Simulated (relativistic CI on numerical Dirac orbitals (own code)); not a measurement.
## Line list: Electric-dipole lines, Cn103+

Calculated at this level of theory: Dirac-Coulomb-Breit CI, separate exchange-only KLI orbitals for each configuration, model QED, unscaled Slater integrals (own radial code, finite nucleus).

Configurations in the expansion (outside the closed core 1s2): 2s2 2p5, 2s 2p6, 2s2 2p4 3s, 2s2 2p4 3p, 2s2 2p4 3d, 2p6 3s, 2s 2p5 3s, 2p6 3p, 2p6 3d, 2s2 2p4 4s, 2s 2p5 3p, 2s2 2p4 4p, 2s2 2p3 3s2, 2s2 2p4 4d, 2s2 2p4 4f, 2s 2p5 3d, 2s2 2p3 3s 3p, 2s2 2p4 5s, 2s2 2p3 3s 3d, 2s2 2p4 5p, 2s2 2p3 3p2, 2s2 2p4 5d, 2s2 2p4 5f, 2s2 2p4 5g, 2s2 2p3 3p 3d, 2s2 2p3 3d2, 2s 2p4 3s2, 2s 2p5 4s, 2s 2p5 4p, 2s 2p4 3s 3p, 2s 2p5 4d, 2s 2p5 4f, 2s 2p4 3s 3d, 2s 2p4 3p2, 2s 2p4 3p 3d, 2s 2p5 5s. Levels of other configurations are missing.

| λ vac (nm) | Lower | Upper | A (s⁻¹) | gf | Branching (%) |
| --- | --- | --- | --- | --- | --- |
| 0.03727 | 2s2 2p5 2P°_3/2 [1] | 2s2 2p4 3d 2D_3/2 [99] | 1.10e+16 | 9.14e-01 | 96.5 |
| 0.03729 | 2s2 2p5 2P°_3/2 [1] | 2s2 2p4 3d 2F_5/2 [98] | 7.19e+15 | 8.99e-01 | 98.4 |
| 0.05396 | 2s2 2p4 3s 2P_3/2 [5] | 2s2 2p3 3s 3d 2D°_5/2 [261] | 1.20e+16 | 3.13e+00 | n/a |
| 0.05398 | 2s2 2p4 3s 4P_5/2 [4] | 2s2 2p3 3s 3d 4D°_7/2 [259] | 1.20e+16 | 4.18e+00 | n/a |
| 0.05400 | 2s2 2p4 3p 2D°_5/2 [7] | 2s2 2p3 3p 3d 2F_7/2 [280] | 1.29e+16 | 4.50e+00 | n/a |
| 0.05401 | 2s2 2p4 3p 4P°_3/2 [8] | 2s2 2p3 3p 3d 4P_5/2 [279] | 1.24e+16 | 3.26e+00 | n/a |
| 0.05401 | 2s2 2p4 3s 2P_3/2 [5] | 2s2 2p3 3s 3d 2D°_3/2 [260] | 5.30e+15 | 9.27e-01 | n/a |
| 0.05402 | 2s2 2p4 3s 4P_5/2 [4] | 2s2 2p3 3s 3d 2D°_5/2 [257] | 5.23e+15 | 1.37e+00 | n/a |
| 0.05405 | 2s2 2p4 3p 2D°_5/2 [7] | 2s2 2p3 3p 3d 2F_5/2 [278] | 5.99e+15 | 1.57e+00 | n/a |
| 0.05420 | 2s2 2p4 3s 2S_1/2 [6] | 2s2 2p3 3s 3d 2P°_3/2 [262] | 8.11e+15 | 1.43e+00 | n/a |
| 0.05421 | 2s2 2p4 3p 2P°_1/2 [9] | 2s2 2p3 3p 3d 2D_3/2 [285] | 8.01e+15 | 1.41e+00 | n/a |
| 0.05424 | 2s2 2p5 2P°_1/2 [2] | 2s2 2p4 3d 2P_1/2 [147] | 1.56e+16 | 1.38e+00 | 99.2 |
| 0.05425 | 2s2 2p5 2P°_1/2 [2] | 2s2 2p4 3d 2D_3/2 [146] | 1.56e+16 | 2.75e+00 | 99.5 |
| 0.05425 | 2s2 2p5 2P°_3/2 [1] | 2s2 2p4 3d 2D_5/2 [25] | 4.89e+15 | 1.30e+00 | 99.9 |
| 0.05426 | 2s 2p6 2S_1/2 [3] | 2s 2p5 3d 2P°_3/2 [165] | 1.12e+16 | 1.97e+00 | 82.9 |
| 0.05444 | 2s2 2p5 2P°_3/2 [1] | 2s2 2p4 3d 2P_3/2 [24] | 1.11e+16 | 1.98e+00 | 100.0 |
| 0.05444 | 2s2 2p5 2P°_3/2 [1] | 2s2 2p4 3d 2D_5/2 [23] | 1.02e+16 | 2.73e+00 | 100.0 |
| 0.05456 | 2s 2p6 2S_1/2 [3] | 2s 2p5 3d 2P°_1/2 [162] | 1.59e+16 | 1.42e+00 | 93.0 |
| 0.05465 | 2s 2p6 2S_1/2 [3] | 2s 2p5 3d 2D°_3/2 [161] | 5.05e+15 | 9.04e-01 | 80.5 |
| 0.15263 | 2s2 2p4 3p 4D°_7/2 [10] | 2s2 2p4 4d 4F_9/2 [50] | 8.00e+14 | 2.79e+00 | 98.6 |
| 0.15265 | 2s2 2p4 3p 2D°_5/2 [11] | 2s2 2p4 4d 2F_7/2 [51] | 6.18e+14 | 1.73e+00 | 76.1 |
| 0.15645 | 2s2 2p4 3d 2F_7/2 [15] | 2s2 2p4 4f 2G°_9/2 [55] | 1.63e+15 | 5.99e+00 | 92.6 |
| 0.15648 | 2s2 2p4 3d 2D_3/2 [19] | 2s2 2p4 4f 2F°_5/2 [66] | 9.34e+14 | 2.06e+00 | 52.7 |
| 0.15653 | 2s2 2p4 3d 2F_5/2 [16] | 2s2 2p4 4f 2G°_7/2 [56] | 1.25e+15 | 3.66e+00 | 70.3 |
| 0.15655 | 2s2 2p4 3d 4D_3/2 [17] | 2s2 2p4 4f 2F°_5/2 [57] | 9.07e+14 | 2.00e+00 | 51.7 |
| 0.16642 | 2s2 2p4 3d 4F_9/2 [20] | 2s2 2p4 4f 4G°_11/2 [61] | 1.62e+15 | 8.10e+00 | 99.3 |
| 0.16644 | 2s2 2p4 3d 2F_7/2 [21] | 2s2 2p4 4f 2G°_9/2 [62] | 1.42e+15 | 5.88e+00 | 86.8 |
| 0.16687 | 2s2 2p4 3d 2D_5/2 [25] | 2s2 2p4 4f 2F°_7/2 [67] | 1.60e+15 | 5.35e+00 | 96.5 |
| 0.16778 | 2s2 2p4 3d 2D_5/2 [23] | 2s2 2p4 4f 2F°_7/2 [64] | 1.22e+15 | 4.11e+00 | 71.7 |
| 0.33662 | 2s2 2p4 4d 2F_7/2 [40] | 2s2 2p4 5f 2G°_9/2 [111] | 2.86e+14 | 4.86e+00 | 30.8 |
| 0.35551 | 2s2 2p4 4d 4F_9/2 [50] | 2s2 2p4 5f 4G°_11/2 [116] | 3.02e+14 | 6.86e+00 | 35.2 |
| 0.35554 | 2s2 2p4 4d 2F_7/2 [51] | 2s2 2p4 5f 2G°_9/2 [117] | 2.63e+14 | 4.99e+00 | 31.1 |
| 0.35967 | 2s2 2p4 4f 2G°_9/2 [55] | 2s2 2p4 5g 2H_11/2 [120] | 4.96e+14 | 1.15e+01 | 93.7 |
| 0.35981 | 2s2 2p4 4f 2G°_7/2 [56] | 2s2 2p4 5g 2H_9/2 [122] | 4.32e+14 | 8.38e+00 | 81.7 |
| 0.35995 | 2s2 2p4 4f 2F°_5/2 [57] | 2s2 2p4 5g 2G_7/2 [123] | 3.78e+14 | 5.88e+00 | 71.6 |
| 0.36024 | 2s2 2p4 3s 2S_1/2 [6] | 2s2 2p4 3p 2P°_3/2 [14] | 1.33e+14 | 1.03e+00 | 86.1 |
| 0.36197 | 2s2 2p4 3s 4P_5/2 [4] | 2s2 2p4 3p 2D°_5/2 [11] | 7.80e+13 | 9.20e-01 | 51.0 |
| 0.36216 | 2s2 2p4 3s 4P_5/2 [4] | 2s2 2p4 3p 4D°_7/2 [10] | 1.47e+14 | 2.31e+00 | 95.7 |
| 0.36364 | 2s2 2p4 3p 2D°_5/2 [7] | 2s2 2p4 3d 2F_7/2 [15] | 1.08e+14 | 1.71e+00 | 99.9 |
| 0.36830 | 2s2 2p4 4f 4G°_11/2 [61] | 2s2 2p4 5g 4H_13/2 [126] | 4.97e+14 | 1.42e+01 | 97.0 |
| 0.36837 | 2s2 2p4 4f 2G°_9/2 [62] | 2s2 2p4 5g 2H_11/2 [127] | 4.57e+14 | 1.12e+01 | 89.1 |
| 0.36853 | 2s2 2p4 4f 2F°_7/2 [67] | 2s2 2p4 5g 2G_9/2 [135] | 4.96e+14 | 1.01e+01 | 96.9 |
| 0.36870 | 2s2 2p4 4f 2F°_7/2 [64] | 2s2 2p4 5g 2G_9/2 [128] | 4.25e+14 | 8.65e+00 | 82.9 |
| 0.88840 | 2s2 2p4 4s 4P_5/2 [26] | 2s2 2p4 4p 4D°_7/2 [36] | 3.48e+13 | 3.30e+00 | 17.4 |
| 0.89497 | 2s2 2p4 4p 2D°_5/2 [28] | 2s2 2p4 4d 2F_7/2 [40] | 3.10e+13 | 2.98e+00 | 4.9 |

Terms are leading LS components. Brackets give the number of a level in order of energy, since labels repeat. The list gives strong lines, with weight on those to low levels, without lines whose two gauges differ by over a factor of 2.5, among the lowest 317 of 1520 levels, so that lines to higher ones, which can be the strongest, are missing. Levels whose partners in the same complex of configurations lie outside the list can be far off, and so can their lines. Rates are taken at the computed energies, electric ones in the length gauge.

At this charge energies of transitions that change n are usually good to better than 1 %, and those within a shell (Δn = 0) to a few per cent.

LS names give the leading component of a level, which can be under half, so a name can repeat, a term be missing and a line seem to break the LS rules.

The run behind this took 3.1 s (wall time) on one thread (processor not recorded).
